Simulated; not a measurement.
Reactions of C2H3ClFGeN, SMILES `[CH3][Ge]([F])([Cl])[C]#N`.

Computed with an electronic-structure code on PBE0-D4/def2-TZVP structures; ΔE is electronic, products minus reactants. CCSD(T)/CBS is the MP2 limit (def2-TZVPP, def2-QZVPP) plus CCSD(T) − MP2 in def2-TZVPP, frozen cores. This one scheme is used for every species, atoms too. For atomizations the MP2-based limit and the directly extrapolated one differ by several kJ/mol either way, and by 10 to 25 for some Ge, Se and Sn compounds, so smaller differences from it don't rank the levels. DFT in def2-TZVPP. Open shells (•) are unrestricted, without spin–orbit coupling. Spin–orbit coupling would lower the free atoms: a little for C, Cl, F; clearly for Ge. For Ge outer-core shells are correlated without core-valence functions, so the limit isn't a true one: a few kJ/mol of doubt a bond, and 10 to 20 or more in all where bonds break to atoms. Scalar relativity is left out up to krypton. One conformer a species, not always the lowest.

```csv
reaction,ωB97M-V (eV),B2PLYP (eV)
`[CH3][Ge]([F])([Cl])[C]#N` → `[F][Ge][Cl]` + `CC#N`,0.55,0.51
`[CH3][Ge]([F])([Cl])[C]#N` + NH₃ → `[CH3][Ge]([NH2])([F])[Cl]` + `C#N`,-0.11,-0.10
`[CH3][Ge]([F])([Cl])[C]#N` → `[CH2]` (triplet) + `N#[C][GeH]([F])[Cl]`,5.11,4.99
`[CH3][Ge]([F])([Cl])[C]#N` + `CNCF` → `CN(C#N)CF` + `[CH3][GeH]([F])[Cl]`,0.56,0.56
`[CH3][Ge]([F])([Cl])[C]#N` → 2 C• + Cl• + F• + Ge• + 3 H• + N•,37.12,36.75
`[CH3][Ge]([F])([Cl])[C]#N` + H₂ → `[CH3][GeH]([Cl])[C]#N` + H–F,0.46,0.46
`[CH3][Ge]([F])([Cl])[C]#N` + `C=CCN` → `C=C(C)CN` + `N#[C][GeH]([F])[Cl]`,0.35,0.37
`[CH3][Ge]([F])([Cl])[C]#N` + `CC(C)B(O)O` → `COB(O)C(C)C` + `N#[C][GeH]([F])[Cl]`,1.16,1.15
`[CH3][Ge]([F])([Cl])[C]#N` + CH₄ → `[CH3][Ge]([CH3])([F])[Cl]` + `C#N`,0.15,0.18
```

Problem. Give the CCSD(T)/CBS values in the same order. (Best estimate.)

Solution. Computed: 0.68, -0.12, 5.11, 0.62, 37.12, 0.38, 0.38, 1.20, 0.12 eV.

Largest T1 diagnostic: 0.014, for `C#N`.

Wall-clock times of runs on species here (2 to 18 atoms): PBE0-D4/def2-TZVPP single point (20 runs), 0.05 to 6.5 s each on 2 to 4 threads, plus one NVIDIA H100 GPU for 2 of the runs; CCSD(T)/def2-QZVPP single point (7 runs), 0.15 to 35 s each on 2 to 4 threads; PBE0-D4/def2-TZVP relaxation (20 runs), 0.15 to 75 s each on 2 to 4 threads, plus one NVIDIA H100 GPU for 3 of the runs; PBE0-D4/def2-TZVP vibrational analysis (16 runs), 0.15 s to 5 min each on 2 to 4 threads. They ran on various AMD EPYC, Arm Neoverse and Intel Xeon processors (where recorded). Some hosts and some GPUs were shared with other jobs. The program was a development build.
